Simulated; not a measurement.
The gradient vanishes at this geometry of GaH5 (point group C2v).

```xyz
6

Ga    -0.5634     0.0000     0.0000
H      1.1973     0.0000     0.0000
H      1.0492     1.0554     0.0000
H     -1.3661     1.3492     0.0000
H     -1.3661    -1.3492     0.0000
H      1.0492    -1.0554     0.0000
```
Charge 0, spin multiplicity 1.

**Question.** A frequency calculation with frozen-core MP2/def2-TZVP, restricted follows. What does it show?

**Answer.** Saddle of order 2, 2196i, 1182i cm⁻¹. Harmonic wavenumbers (cm⁻¹): 2196i, 1182i, 668, 758, 880, 1127, 1197, 1440, 1868, 1913, 1949, 2003. The lowest imaginary mode moves mainly H2. Stepping along it and relaxing lowers the energy by 3.49 eV: it ends as a complex of GaH3 + H2 (closest contact H2···H6 3.1 Å), SMILES [GaH3].[H][H], and the point group is then Cs (very flat minimum (lowest mode 10 cm⁻¹; its symmetry is not resolved)). Another start of this set ends 0.081 eV lower than the final point (GaH3 + H2, closest contact Ga···H 2.34 Å; Cs). At the end point: Distances between the pieces and their soft modes are only loosely converged.
